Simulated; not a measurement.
No II, 101 electrons, occupied as [Hg] 5f14 6p5.5 7s1.5 (fractional occupations, a model configuration). All-electron calculation, scalar-relativistic Kohn-Sham, PBE, spin-polarised, spherical densities, finite nucleus; open shells are filled with parallel spins first (spin-orbit coupling, left out, can overturn this in heavy ions); Fermi nuclear charge, rms radius 5.9 fm (estimated from 0.836 A^(1/3) + 0.57 fm). Program: a radial shooting solver on a logarithmic mesh with Libxc functionals.

X-ray form factor f0, the Fourier transform of the density (f0(0) = 101):

sin(theta)/lambda (1/angstrom),f0 (electrons)
0.05,99.790
0.1,96.616
0.15,92.345
0.2,87.609
0.25,82.746
0.3,77.968
0.4,69.208
0.5,61.858
0.6,55.828
0.8,46.657
1,40.015
1.25,33.774
1.5,28.767
2,20.995

The run behind this took 0.37 s of wall time on one thread (processor not recorded).
